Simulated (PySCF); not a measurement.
PySCF input file for GeS, SMILES [S]=[Ge] (connectivity only; charge and spin as stated), neutral, multiplicity 1, CAM-B3LYP/def2-TZVPD. Geometry: B3LYP-D3(BJ)/def2-TZVP.

```python
import numpy as np
from pyscf import gto, scf, dft, lo
from pyscf.data import radii
from pyscf.prop.polarizability import rks as pol

mol = gto.M(
    atom='''
    Ge    0.00000000    0.00000000   -0.67616094
    S     0.00000000    0.00000000    1.35232187
    ''',
    basis='def2-TZVPD',
    charge=0,
    spin=0,
    symmetry=True,
    symmetry_subgroup='C2v',
    max_memory=1600,
    verbose=4,
)
mf = dft.RKS(mol, xc='cam-b3lyp').density_fit(auxbasis='def2-universal-jkfit')
mf.grids.level = 3
mf.conv_tol = 1e-10
mf.max_cycle = 100
mf.kernel()
mf.analyze()

# [left out here: the lines that compute and print the populations, bond orders and multipoles]
```

Log of the run:

```
PySCF version 2.14.0

[INPUT] verbose = 4
[INPUT] num. atoms = 2
[INPUT] num. electrons = 48
[INPUT] charge = 0
[INPUT] spin (= nelec alpha-beta = 2S) = 0
[INPUT] symmetry True subgroup C2v
[INPUT] Mole.unit = angstrom
[INPUT] Symbol           X                Y                Z      unit          X                Y                Z       unit  Magmom
[INPUT]  1 Ge     0.000000000000   0.000000000000  -0.676160940000 AA    0.000000000000   0.000000000000  -1.277758992728 Bohr   0.0
[INPUT]  2 S      0.000000000000   0.000000000000   1.352321870000 AA    0.000000000000   0.000000000000   2.555517966560 Bohr   0.0

nuclear repulsion = 133.567181666696
point group symmetry = Coov, use subgroup C2v
symmetry origin: [ 0.00000000e+00  0.00000000e+00 -6.29908718e-09]
symmetry axis x: [1. 0. 0.]
symmetry axis y: [0. 1. 0.]
symmetry axis z: [0. 0. 1.]
num. orbitals of irrep A1 = 44
num. orbitals of irrep A2 = 10
num. orbitals of irrep B1 = 23
num. orbitals of irrep B2 = 23
number of shells = 34
number of NR pGTOs = 178
number of NR cGTOs = 100
basis = def2-TZVPD
ecp = {}


[settings echo left out]
init E= -2474.74208659479
HOMO (A1) = -0.286804098116527  LUMO (B2) = -0.079594816563235  gap/eV = 5.63845
cycle= 1 E= -2475.25673682849  delta_E= -0.515  |g|= 0.778  |ddm|= 1.35
HOMO (B1) = -0.27706752752913  LUMO (B2) = -0.0758713480425133  gap/eV = 5.47483
cycle= 2 E= -2474.93573439368  delta_E= 0.321  |g|= 1.37  |ddm|=  1.5
HOMO (A1) = -0.338953916243575  LUMO (B1) = -0.0561996602268557  gap/eV = 7.69414
cycle= 3 E= -2475.36268579321  delta_E= -0.427  |g|= 0.148  |ddm|= 1.08
HOMO (B2) = -0.326875814086119  LUMO (B1) = -0.0554577450827018  gap/eV = 7.38566
cycle= 4 E= -2475.36774612999  delta_E= -0.00506  |g|= 0.0495  |ddm|= 0.163
HOMO (B1) = -0.335862152977439  LUMO (B1) = -0.0539553210048087  gap/eV = 7.67108
cycle= 5 E= -2475.3684415552  delta_E= -0.000695  |g|= 0.00395  |ddm|= 0.0492
HOMO (B2) = -0.336191425416247  LUMO (B1) = -0.0533166627351456  gap/eV = 7.69741
cycle= 6 E= -2475.36844686913  delta_E= -5.31e-06  |g|= 0.00102  |ddm|= 0.00546
HOMO (B2) = -0.335926675216154  LUMO (B1) = -0.0531810903199013  gap/eV = 7.69390
cycle= 7 E= -2475.36844727417  delta_E= -4.05e-07  |g|= 0.000426  |ddm|= 0.00227
HOMO (B2) = -0.335946390325272  LUMO (B1) = -0.0532454896516281  gap/eV = 7.69268
cycle= 8 E= -2475.3684473346  delta_E= -6.04e-08  |g|= 7.08e-05  |ddm|= 0.000497
HOMO (B1) = -0.335937120406289  LUMO (B1) = -0.0532468126609817  gap/eV = 7.69240
cycle= 9 E= -2475.36844733764  delta_E= -3.04e-09  |g|= 3.43e-05  |ddm|= 0.000176
HOMO (B2) = -0.33593328087375  LUMO (B1) = -0.0532476459689306  gap/eV = 7.69227
cycle= 10 E= -2475.36844733823  delta_E= -5.93e-10  |g|= 3.71e-06  |ddm|= 6.93e-05
HOMO (B1) = -0.335933588329082  LUMO (B2) = -0.0532478937221317  gap/eV = 7.69227
cycle= 11 E= -2475.36844733824  delta_E= -7.28e-12  |g|= 3.54e-07  |ddm|= 9.86e-06
HOMO (B2) = -0.335933641257084  LUMO (B2) = -0.0532478813267439  gap/eV = 7.69227
Extra cycle  E= -2475.36844733823  delta_E= 3.64e-12  |g|= 3.63e-07  |ddm|= 8.66e-07
converged SCF energy = -2475.36844733823
**** SCF Summaries ****
Total Energy =                       -2475.368447338233182
Nuclear Repulsion Energy =             133.567181666696030
One-electron Energy =                -3710.719772032507080
Two-electron Energy =                 1101.784143027578011
Two-electron Coulomb Energy =         1206.609977175859740
DFT Exchange-Correlation Energy =     -104.825834148281615
HOMO-LUMO gap [eV] =                     7.692271335821525
Wave-function symmetry = A1
occupancy for each irrep:     A1   A2   B1   B2
                              13    1    5    5
**** MO energy ****
MO #1 (A1 #1), energy= -398.845201791872 occ= 2
MO #2 (A1 #2), energy= -88.9167104539676 occ= 2
MO #3 (A1 #3), energy= -49.8812368938383 occ= 2
MO #4 (B1 #1), energy= -44.4048020538989 occ= 2
MO #5 (B2 #1), energy= -44.4048020538989 occ= 2
MO #6 (A1 #4), energy= -44.4015148333391 occ= 2
MO #7 (A1 #5), energy= -7.9949440349408 occ= 2
MO #8 (A1 #6), energy= -6.32356142251565 occ= 2
MO #9 (B1 #2), energy= -5.95490476522164 occ= 2
MO #10 (B2 #2), energy= -5.95490476522165 occ= 2
MO #11 (A1 #7), energy= -5.95481338019884 occ= 2
MO #12 (B1 #3), energy= -4.49879857863586 occ= 2
MO #13 (B2 #3), energy= -4.49879857863586 occ= 2
MO #14 (A1 #8), energy= -4.48978482526296 occ= 2
MO #15 (A1 #9), energy= -1.32208264130839 occ= 2
MO #16 (A2 #1), energy= -1.32208260721477 occ= 2
MO #17 (A1 #10), energy= -1.31601633445013 occ= 2
MO #18 (B1 #4), energy= -1.31517282807941 occ= 2
MO #19 (B2 #4), energy= -1.31517282807941 occ= 2
MO #20 (A1 #11), energy= -0.780497232000144 occ= 2
MO #21 (A1 #12), energy= -0.525295908613025 occ= 2
MO #22 (A1 #13), energy= -0.338837310176174 occ= 2
MO #23 (B1 #5), energy= -0.335933641257087 occ= 2
MO #24 (B2 #5), energy= -0.335933641257084 occ= 2
MO #25 (B1 #6), energy= -0.0532478813267439 occ= 0
MO #26 (B2 #6), energy= -0.0532478813267439 occ= 0
MO #27 (A1 #14), energy= 0.0407734857836433 occ= 0
MO #28 (A1 #15), energy= 0.0494592631102009 occ= 0
MO #29 (B1 #7), energy= 0.0625430192828471 occ= 0
MO #30 (B2 #7), energy= 0.0625430192828507 occ= 0
MO #31 (A1 #16), energy= 0.0709670344026598 occ= 0
MO #32 (A2 #2), energy= 0.10603503487767 occ= 0
MO #33 (A1 #17), energy= 0.1060350366735 occ= 0
MO #34 (B1 #8), energy= 0.142043003847867 occ= 0
MO #35 (B2 #8), energy= 0.142043003847865 occ= 0
MO #36 (A1 #18), energy= 0.160577994427332 occ= 0
MO #37 (A1 #19), energy= 0.186760675630467 occ= 0
MO #38 (A1 #20), energy= 0.220484429019738 occ= 0
MO #39 (A2 #3), energy= 0.220484440158351 occ= 0
MO #40 (B1 #9), energy= 0.234689796501378 occ= 0
MO #41 (B2 #9), energy= 0.234689796501378 occ= 0
MO #42 (A1 #21), energy= 0.244780273908468 occ= 0
MO #43 (A2 #4), energy= 0.352543817707378 occ= 0
MO #44 (A1 #22), energy= 0.352543840430403 occ= 0
MO #45 (B1 #10), energy= 0.377063178717506 occ= 0
MO #46 (B2 #10), energy= 0.377063178717508 occ= 0
MO #47 (A1 #23), energy= 0.410750988564633 occ= 0
MO #48 (B1 #11), energy= 0.429978420046046 occ= 0
MO #49 (B2 #11), energy= 0.429978420046044 occ= 0
MO #50 (A1 #24), energy= 0.455537259730729 occ= 0
MO #51 (B1 #12), energy= 0.537841010193381 occ= 0
MO #52 (B2 #12), energy= 0.537841010193342 occ= 0
MO #53 (A1 #25), energy= 0.564336879261494 occ= 0
MO #54 (A1 #26), energy= 0.581443819212795 occ= 0
MO #55 (A2 #5), energy= 0.581443959707806 occ= 0
MO #56 (A1 #27), energy= 0.590754348913688 occ= 0
MO #57 (B1 #13), energy= 0.614469991431667 occ= 0
MO #58 (B2 #13), energy= 0.61446999143166 occ= 0
MO #59 (A1 #28), energy= 0.719241384167898 occ= 0
MO #60 (A1 #29), energy= 1.05217822691837 occ= 0
MO #61 (A2 #6), energy= 1.05217855445058 occ= 0
MO #62 (B1 #14), energy= 1.07681714456437 occ= 0
MO #63 (B2 #14), energy= 1.07681714456437 occ= 0
MO #64 (B1 #15), energy= 1.08383084218641 occ= 0
MO #65 (B2 #15), energy= 1.08383084218639 occ= 0
MO #66 (A1 #30), energy= 1.095600200445 occ= 0
MO #67 (A2 #7), energy= 1.09560049569497 occ= 0
MO #68 (A1 #31), energy= 1.09829425064501 occ= 0
MO #69 (A1 #32), energy= 1.20213483512625 occ= 0
MO #70 (B1 #16), energy= 1.3080826904954 occ= 0
MO #71 (B2 #16), energy= 1.30808269049541 occ= 0
MO #72 (A1 #33), energy= 1.37848652689359 occ= 0
MO #73 (B1 #17), energy= 1.68458170508761 occ= 0
MO #74 (B2 #17), energy= 1.68458170508762 occ= 0
MO #75 (A2 #8), energy= 1.68521510979134 occ= 0
MO #76 (A1 #34), energy= 1.68521618598603 occ= 0
MO #77 (B1 #18), energy= 1.74864117526556 occ= 0
MO #78 (B2 #18), energy= 1.74864117526556 occ= 0
MO #79 (A1 #35), energy= 1.82159090567059 occ= 0
MO #80 (A1 #36), energy= 1.85422474116316 occ= 0
MO #81 (A2 #9), energy= 1.85422482229772 occ= 0
MO #82 (B1 #19), energy= 1.98734340131775 occ= 0
MO #83 (B2 #19), energy= 1.98734340131772 occ= 0
MO #84 (A1 #37), energy= 2.02311813720387 occ= 0
MO #85 (B1 #20), energy= 2.23743621532486 occ= 0
MO #86 (B2 #20), energy= 2.23743621532487 occ= 0
MO #87 (A1 #38), energy= 2.42794588468825 occ= 0
MO #88 (A1 #39), energy= 2.74902007644887 occ= 0
MO #89 (A2 #10), energy= 2.7490211339433 occ= 0
MO #90 (B1 #21), energy= 2.83337301384385 occ= 0
MO #91 (B2 #21), energy= 2.83337301384369 occ= 0
MO #92 (A1 #40), energy= 2.99829548903326 occ= 0
MO #93 (B1 #22), energy= 3.85358312276199 occ= 0
MO #94 (B2 #22), energy= 3.853583122762 occ= 0
MO #95 (A1 #41), energy= 4.37195866042048 occ= 0
MO #96 (A1 #42), energy= 5.61151535810011 occ= 0
MO #97 (B1 #23), energy= 8.99179281464812 occ= 0
MO #98 (B2 #23), energy= 8.99179281464803 occ= 0
MO #99 (A1 #43), energy= 9.26696651586983 occ= 0
MO #100 (A1 #44), energy= 18.8801905021021 occ= 0
 ** Mulliken pop on meta-lowdin orthogonal AOs  **
 ** Mulliken pop  **
pop of  0 Ge 1s           1.99998
pop of  0 Ge 2s           1.99969
pop of  0 Ge 3s           1.99894
pop of  0 Ge 4s           1.81042
pop of  0 Ge 5s           0.01466
pop of  0 Ge 6s           0.00097
pop of  0 Ge 7s           0.00038
pop of  0 Ge 2px          1.99995
pop of  0 Ge 2py          1.99995
pop of  0 Ge 2pz          1.99995
pop of  0 Ge 3px          1.99977
pop of  0 Ge 3py          1.99977
pop of  0 Ge 3pz          1.99980
pop of  0 Ge 4px          0.45194
pop of  0 Ge 4py          0.45194
pop of  0 Ge 4pz          0.91361
pop of  0 Ge 5px          0.00092
pop of  0 Ge 5py          0.00092
pop of  0 Ge 5pz          0.00883
pop of  0 Ge 6px          0.00008
pop of  0 Ge 6py          0.00008
pop of  0 Ge 6pz          0.00016
pop of  0 Ge 3dxy         1.99965
pop of  0 Ge 3dyz         1.99949
pop of  0 Ge 3dz^2        1.99901
pop of  0 Ge 3dxz         1.99949
pop of  0 Ge 3dx2-y2      1.99965
pop of  0 Ge 4dxy         0.00024
pop of  0 Ge 4dyz         0.00532
pop of  0 Ge 4dz^2        0.00441
pop of  0 Ge 4dxz         0.00532
pop of  0 Ge 4dx2-y2      0.00024
pop of  0 Ge 5dxy         0.00008
pop of  0 Ge 5dyz         0.00387
pop of  0 Ge 5dz^2        0.00224
pop of  0 Ge 5dxz         0.00387
pop of  0 Ge 5dx2-y2      0.00008
pop of  0 Ge 6dxy         0.00001
pop of  0 Ge 6dyz         0.00004
pop of  0 Ge 6dz^2        0.00011
pop of  0 Ge 6dxz         0.00004
pop of  0 Ge 6dx2-y2      0.00001
pop of  0 Ge 7dxy         0.00001
pop of  0 Ge 7dyz         0.00004
pop of  0 Ge 7dz^2        0.00004
pop of  0 Ge 7dxz         0.00004
pop of  0 Ge 7dx2-y2      0.00001
pop of  0 Ge 4f-3         0.00000
pop of  0 Ge 4f-2         0.00000
pop of  0 Ge 4f-1         0.00072
pop of  0 Ge 4f+0         0.00108
pop of  0 Ge 4f+1         0.00072
pop of  0 Ge 4f+2         0.00000
pop of  0 Ge 4f+3         0.00000
pop of  1 S 1s            1.99999
pop of  1 S 2s            1.99968
pop of  1 S 3s            1.79271
pop of  1 S 4s            0.00798
pop of  1 S 5s            0.00162
pop of  1 S 6s            0.00046
pop of  1 S 2px           1.99986
pop of  1 S 2py           1.99986
pop of  1 S 2pz           1.99987
pop of  1 S 3px           1.52961
pop of  1 S 3py           1.52961
pop of  1 S 3pz           1.42499
pop of  1 S 4px           0.00005
pop of  1 S 4py           0.00005
pop of  1 S 4pz           0.00313
pop of  1 S 5px           0.00007
pop of  1 S 5py           0.00007
pop of  1 S 5pz           0.00036
pop of  1 S 6px           0.00024
pop of  1 S 6py           0.00024
pop of  1 S 6pz           0.00020
pop of  1 S 7px           0.00001
pop of  1 S 7py           0.00001
pop of  1 S 7pz           0.00005
pop of  1 S 3dxy          0.00001
pop of  1 S 3dyz          0.00729
pop of  1 S 3dz^2         0.01286
pop of  1 S 3dxz          0.00729
pop of  1 S 3dx2-y2       0.00001
pop of  1 S 4dxy          0.00000
pop of  1 S 4dyz          0.00005
pop of  1 S 4dz^2         0.00069
pop of  1 S 4dxz          0.00005
pop of  1 S 4dx2-y2       0.00000
pop of  1 S 5dxy          0.00000
pop of  1 S 5dyz          0.00024
pop of  1 S 5dz^2         0.00007
pop of  1 S 5dxz          0.00024
pop of  1 S 5dx2-y2       0.00000
pop of  1 S 4f-3          0.00000
pop of  1 S 4f-2          0.00000
pop of  1 S 4f-1          0.00044
pop of  1 S 4f+0          0.00106
pop of  1 S 4f+1          0.00044
pop of  1 S 4f+2          0.00000
pop of  1 S 4f+3          0.00000
 [note: PySCF takes these on meta-Lowdin orbitals]
 ** Mulliken atomic charges  **
charge of    0Ge =      0.32146
charge of    1S =     -0.32146
Dipole moment(X, Y, Z, Debye):  0.00000,  0.00000, -2.42332
Mulliken charges [ 0.2657 -0.2657] spin [0. 0.]
lowdin charges [ 0.2411 -0.2411] spin [0. 0.]
meta_lowdin charges [ 0.3215 -0.3215] spin [0. 0.]
IAO charges [ 0.3451 -0.3451] spin [0. 0.]
bond order Ge1-S2: Mayer 2.358, Wiberg (Lowdin) 3.443
dipole / D [ 0.      0.     -2.4233] traceless quadrupole (Buckingham) / D A [[ 1.1133  0.      0.    ]
 [ 0.      1.1133  0.    ]
 [ 0.      0.     -2.2266]]
ESP charges [ 0.2541 -0.2541]
Isotropic polarizability 52.3601784986
Polarizability anisotropy 29.8680824336
```

Self-consistency was reached.

Cost: around 12 core-seconds (rough).
